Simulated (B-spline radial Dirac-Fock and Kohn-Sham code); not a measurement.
# Photoabsorption cross section of O⁶⁺ by shell

System: oxygen as O⁶⁺, configuration 1s2.

Calculated with an atomic code on a B-spline grid, using independent-particle photoionisation in a Dirac-Hartree-Slater potential with a Latter tail, all multipoles, thresholds from Dirac-Fock ΔSCF.

Computed thresholds (eV): K 738.1.

```
photon energy (eV)  total (b)  K (%)
              1690      27630  100.0
              2930       5784  100.0
              3600       3172  100.0
              4620       1511  100.0
              7110      407.3  100.0
             32000      3.314  100.0
             33200      2.939  100.0
             40700      1.510  100.0
             56000     0.5284  100.0
             59200     0.4398  100.0
```

**Question.** With what power of the photon energy does the total fall between 56000 and 59200 eV?

**Answer.** As E^-3.30. The non-relativistic Born limit for an s electron far above threshold is E^-3.5; near threshold and at relativistic energies the fall is slower.

Run: 0.15 s of CPU time on 1 thread of Intel(R) Xeon(R) Platinum 8375C CPU @ 2.90GHz (shared host), peak memory 0.42 GiB.
